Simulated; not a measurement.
Gas-phase electronic energies from the program, PBE0-D4/def2-TZVP geometries. CBS: MP2 limit from def2 TZ/QZ plus the TZ coupled-cluster correction, frozen cores. Double bonds are as drawn, so ΔE can hold a change between cis and trans. Elements past krypton have def2 core potentials. For Sn outer-core shells are correlated without core-valence functions, which leaves a few kJ/mol of doubt a bond. Each species was taken in one conformer, which may not be the lowest.

`CC/C=C(/C)CC` + `O[CH2][SnH3]` → `C[CH](O)[SnH3]` + `C/C=C(/C)CC`  (formal exchange of groups at a C–C bond)

```
             level  ΔE (kJ/mol)
CCSD(T)/def2-TZVPP        -12.5
      HF/CBS(def2)         -9.7
```

Q: What does CCSD(T)/CBS give? (Best estimate.)

A: the program gave: -12.9 kJ/mol. The listed levels differ from it by 0.4, 3.2 kJ/mol.

Largest T1 diagnostic among the species: 0.012.

CCSD(T)/CBS has its own doubt, a few kJ/mol and more with outer-core shells, so smaller differences from it don't rank the levels.

Wall-clock time of a run on species here: PBE0-D4/def2-TZVP vibrational analysis, 1.7 min. It ran on 2 threads of Intel Xeon at 2.6 GHz. Shared host; development build.
